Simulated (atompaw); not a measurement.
## europium: PAW (atompaw) pseudisation with PBEsol, scalar-relativistic reference atom.

europium (Eu), PAW, made with atompaw 4.2.0.5 (PBEsol, scalar-relativistic). Core [Kr] 4d10, reference 4f7 5s2 5p6 5d0 6s2 6p0. Waves: 5s (bound): rc 1.60 bohr; 6s (bound): rc 1.90 bohr; 5p (bound): rc 2.90 bohr; 6p (bound, empty): rc 2.35 bohr; 5d (bound, empty): rc 2.95 bohr; 5d channel at 0.75 Ry: rc 2.95 bohr; 4f (bound): rc 1.15 bohr; 4f channel at 1.25 Ry: rc 1.15 bohr. Local part: ultrasoft scheme with l = 4 at 0 Ry, radius 2.35 bohr. Core correction: smooth core density matched at 2.15 bohr. Augmentation charge: besselshape compensation charge, radius 2.80 bohr; PAW radius 2.95 bohr; waves and projectors: custom rrkj vanderbiltortho.

All-electron outer shells of the reference configuration (PBEsol, scalar-relativistic, ld1.x):

```csv
shell,level (eV),outermost node (bohr),outermost maximum (bohr)
4p,-258.03,0.30,0.55
4d,-134.71,0.27,0.57
5s,-44.70,0.67,1.23
5p,-23.79,0.72,1.41
6s,-3.64,1.67,3.60
4f,-2.76,–,0.60
5d,-1.57,0.82,2.16
6p,-1.18,2.02,4.86
```

What the tests gave:

| Property | Result |
| --- | --- |
| Cutoffs needed | 140 Ry and 230 Ry (the cutoffs (Ry, on a coarse ladder) from which the occupation-weighted sum of valence levels, in a spherical-Bessel basis at the reference potential, stays within 10 and 1 mRy of its value at 400 Ry) |
| Ghost test | ghost state, extra bound levels that the all-electron valence spectrum of the same l lacks: d at -3.5 eV; a true bound ghost makes a file unfit for plane-wave use (spherical-Bessel basis up to 400 Ry, 20 bohr box) |
| Lowest eigenvalue of the overlap operator | 0.29 (s channel) |
| Overlap eigenvalues printed by atompaw (projector basis) | 0.0239, 0.278, 1.64, 2.62, 27.1, 94.5, 1.24e+03, 3.45e+03 |
| Share of each valence orbital outside the PAW sphere | 5s 1 %, 6s 82 %, 5p 3 %, 6p 95 %, 5d 50 %, 4f 2 % |

Generation and tests took about 61 s on one core of a shared server CPU.
